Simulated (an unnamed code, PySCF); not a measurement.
System: H2N (cation, charge +1), singlet (an excited state: the ground state is a triplet): symmetric bend, bond length relaxed. Scanned: H-N-H angle. Other coordinates (N-H bond length) were minimised at B3LYP/def2-TZVP.

Levels of theory: RKS-PBE/cc-pVTZ = restricted PBE/cc-pVTZ in the unnamed code; PBE0/cc-pVTZ (PySCF), which in the rows shown stayed on a higher closed-shell state, with the out-of-plane p orbital doubly occupied in place of the in-plane lone pair (the two are degenerate at 180°); CCSD(T) on RHF/cc-pVTZ, 1 core orbital frozen (PySCF).

Energies relative to the lowest point of each profile, in kcal/mol; the last columns give the difference from CCSD(T):

```json
[
 {"a / °": "180", "RKS-PBE/cc-pVTZ": "25.1", "PBE0": "0.0", "CCSD(T)": "20.7", "RKS-PBE/cc-pVTZ − CCSD(T)": "4.4", "PBE0 − CCSD(T)": "-20.7"},
 {"a / °": "172", "RKS-PBE/cc-pVTZ": "24.4", "PBE0": "0.8", "CCSD(T)": "20.3", "RKS-PBE/cc-pVTZ − CCSD(T)": "4.2", "PBE0 − CCSD(T)": "-19.5"},
 {"a / °": "164", "RKS-PBE/cc-pVTZ": "22.4", "PBE0": "3.1", "CCSD(T)": "19.0", "RKS-PBE/cc-pVTZ − CCSD(T)": "3.4", "PBE0 − CCSD(T)": "-15.8"},
 {"a / °": "156", "RKS-PBE/cc-pVTZ": "19.3", "PBE0": "7.1", "CCSD(T)": "16.7", "RKS-PBE/cc-pVTZ − CCSD(T)": "2.6", "PBE0 − CCSD(T)": "-9.6"},
 {"a / °": "148", "RKS-PBE/cc-pVTZ": "15.5", "PBE0": "12.6", "CCSD(T)": "13.6", "RKS-PBE/cc-pVTZ − CCSD(T)": "1.9", "PBE0 − CCSD(T)": "-1.0"},
 {"a / °": "140", "RKS-PBE/cc-pVTZ": "11.3", "PBE0": "19.7", "CCSD(T)": "9.9", "RKS-PBE/cc-pVTZ − CCSD(T)": "1.4", "PBE0 − CCSD(T)": "9.8"},
 {"a / °": "132", "RKS-PBE/cc-pVTZ": "7.2", "PBE0": "28.5", "CCSD(T)": "6.3", "RKS-PBE/cc-pVTZ − CCSD(T)": "1.0", "PBE0 − CCSD(T)": "22.3"},
 {"a / °": "124", "RKS-PBE/cc-pVTZ": "3.7", "PBE0": "39.1", "CCSD(T)": "3.1", "RKS-PBE/cc-pVTZ − CCSD(T)": "0.6", "PBE0 − CCSD(T)": "36.0"},
 {"a / °": "116", "RKS-PBE/cc-pVTZ": "1.2", "PBE0": "51.5", "CCSD(T)": "0.9", "RKS-PBE/cc-pVTZ − CCSD(T)": "0.3", "PBE0 − CCSD(T)": "50.6"},
 {"a / °": "108", "RKS-PBE/cc-pVTZ": "0.0", "PBE0": "65.7", "CCSD(T)": "0.0", "RKS-PBE/cc-pVTZ − CCSD(T)": "0.0", "PBE0 − CCSD(T)": "65.7"},
 {"a / °": "100", "RKS-PBE/cc-pVTZ": "0.4", "PBE0": "—", "CCSD(T)": "0.8", "RKS-PBE/cc-pVTZ − CCSD(T)": "-0.4", "PBE0 − CCSD(T)": "—"},
 {"a / °": "92", "RKS-PBE/cc-pVTZ": "2.6", "PBE0": "—", "CCSD(T)": "3.4", "RKS-PBE/cc-pVTZ − CCSD(T)": "-0.8", "PBE0 − CCSD(T)": "—"},
 {"a / °": "84", "RKS-PBE/cc-pVTZ": "6.9", "PBE0": "—", "CCSD(T)": "8.2", "RKS-PBE/cc-pVTZ − CCSD(T)": "-1.2", "PBE0 − CCSD(T)": "—"},
 {"a / °": "76", "RKS-PBE/cc-pVTZ": "13.4", "PBE0": "—", "CCSD(T)": "15.1", "RKS-PBE/cc-pVTZ − CCSD(T)": "-1.7", "PBE0 − CCSD(T)": "—"},
 {"a / °": "68", "RKS-PBE/cc-pVTZ": "22.1", "PBE0": "—", "CCSD(T)": "24.4", "RKS-PBE/cc-pVTZ − CCSD(T)": "-2.2", "PBE0 − CCSD(T)": "—"},
 {"a / °": "60", "RKS-PBE/cc-pVTZ": "33.2", "PBE0": "—", "CCSD(T)": "35.9", "RKS-PBE/cc-pVTZ − CCSD(T)": "-2.8", "PBE0 − CCSD(T)": "—"}
]
```

RKS-PBE/cc-pVTZ is furthest from CCSD(T) at 180 (4.4 kcal/mol, above); its mean absolute difference over the points is 1.8 kcal/mol.

The PBE0 differences (up to 65.7 kcal/mol, at 108) and its minimum at 180 come from following that higher state and say nothing about the accuracy of the functional. The run fell to the lower state only between 100 and 92, where its total energy dropped from -55.195 to -55.360 hartree.

A dash means that the run gave no value there, or that the column was ended at a point which the program doubted or which failed a test of continuity chosen for this set; such a test can also cut sound points.
